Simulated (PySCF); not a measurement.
Geometry (Å), X unknown:
| atom | x | y | z |
| --- | --- | --- | --- |
| X1 | -1.29 | -1.31 | 0.02 |
| F2 | -0.87 | -0.91 | 1.90 |
| F3 | -0.91 | -0.90 | -1.87 |
| N4 | 1.10 | -0.92 | 0.02 |
| C5 | 1.40 | 0.46 | -0.36 |
| C6 | 0.44 | 1.41 | 0.34 |
| N7 | -0.94 | 1.08 | -0.01 |
| H8 | 1.40 | -1.12 | 0.97 |
| H9 | 1.57 | -1.58 | -0.60 |
| H10 | 2.44 | 0.75 | -0.12 |
| H11 | 1.27 | 0.55 | -1.45 |
| H12 | 0.54 | 1.30 | 1.43 |
| H13 | 0.70 | 2.45 | 0.09 |
| H14 | -1.16 | 1.37 | -0.96 |
| H15 | -1.60 | 1.56 | 0.61 |
| F16 | -3.19 | -0.99 | 0.03 |
| F17 | -0.92 | -3.21 | 0.02 |

Total charge 0, multiplicity 1, PBE0-D3(BJ)/def2-SVP geometry.

GIAO shieldings of the other atoms, PBE0, x2c-TZVPall-2c with free s on X and pcSseg-1 elsewhere, two-component X2C with screened spin–orbit coupling, gas phase (PySCF).

| atoms | spin-free (ppm) | with spin–orbit (ppm) |
| --- | --- | --- |
| F2/F3 | 147.6 | 145.7 |
| F16/F17 | 108.0 | 102.2 |
| N4/N7 | 212.5 | 208.1 |
| C5/C6 | 141.3 | 141.7 |
| H8/H9/H14/H15 | 29.44 | 29.46 |
| H10/H11/H12/H13 | 28.39 | 28.32 |

The difference holds spin–orbit coupling and the nuclei's own spin-dependent field terms, which count from fluorine on.

Problem. What is X, and roughly what is its own shielding with spin–orbit coupling?

Solution. X is hafnium (Hf); σ = 8462 ppm at X1. The compound is `[F][Hf]1([F])([F])([F])<-[NH2]CC[NH2]->1`, C$_{2}$H$_{8}$F$_{4}$HfN$_{2}$.

Run times: of two timed runs behind this (inputs of 17 atoms), the shorter needed 6.5 min of wall time and the longer 23 min, on one thread of Arm Neoverse N1. The hosts were shared, so the times are rough.
